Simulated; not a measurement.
One composition, many first guesses: ClH6Si3 (charge +1). Multiplicity 1 throughout.

Level of theory: PBE0-D3(BJ)/def2-TZVP, restricted as run.

|  | start | first stationary point | final structure | point group | ΔE (kcal/mol) |
|---|---|---|---|---|---|
| A | [SiH2+][SiH2][SiH2]Cl | minimum | [SiH2]1[SiH2][Cl+][SiH2]1 | C2v | 0.0 |
| B | [SiH2+][Si@@H]([SiH3])Cl | minimum | [SiH3][Si@@H]1[SiH2][Cl+]1 | C1 | 11.0 |
| C | [SiH3][SiH2][SiH+]Cl | minimum | same bonds | C1 | 16.7 |
| D | [SiH3][SiH+][SiH2]Cl | minimum | [SiH3][Si@@H]1[SiH2][Cl+]1 | C1 | 11.0 |

ΔE is the electronic energy of the final structure above the lowest one found. Bonds are judged by distance (1.2 times the sum of covalent radii, 1.32 for bridging hydrogen, 1.5 where pieces are held stiffly; atoms across a flat four-ring of two O, N, S or halogen bridges, and doubly bridged s-block atoms, are not joined). These are local relaxations, not a global search. Each isomer stands in the conformation that its start led to.
